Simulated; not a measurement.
`CC#[N+][Ga-]([Cl])([Cl])[Cl]` at its PBE0-D4/def2-TZVP geometry, where that method's forces vanish. Charge 0, multiplicity 1.

```xyz
10

C    -0.3125   -0.6638    2.1481
C    -0.1124   -0.2459    0.7844
N     0.0459    0.0858   -0.2967
Ga    0.3274    0.6959   -2.2512
Cl    1.7621    2.2701   -1.9659
Cl   -1.6723    1.2913   -2.7657
Cl    1.0515   -1.1254   -3.1319
H     0.5024   -1.3234    2.4504
H    -0.3310    0.2123    2.7983
H    -1.2610   -1.1970    2.2301
```

Q: What forces (eV/Å) does B3LYP-D4/def2-TZVPP give on these atoms? (Best estimate.)

A: the program gave:
```
C1  -0.024 -0.051  0.167
C2   0.017  0.037 -0.122
N3  -0.010 -0.020  0.068
Ga4 -0.001 -0.004  0.010
Cl5  0.177  0.195  0.034
Cl6 -0.247  0.074 -0.065
Cl7  0.090 -0.225 -0.109
H8  -0.047  0.027  0.008
H9  -0.002 -0.054 -0.010
H10  0.047  0.021  0.020
```

B3LYP here is the variant with VWN-RPA as its local correlation; programs differ in this.

Wall times of runs on this molecule (10 atoms): PBE0-D4/def2-TZVPP single point, 2.5 s; PBE0-D4/def2-TZVP vibrational analysis, 2.4 min. They ran on 4 threads of AMD EPYC 9R45. The hosts were shared, so the times are rough. The program was a development build.
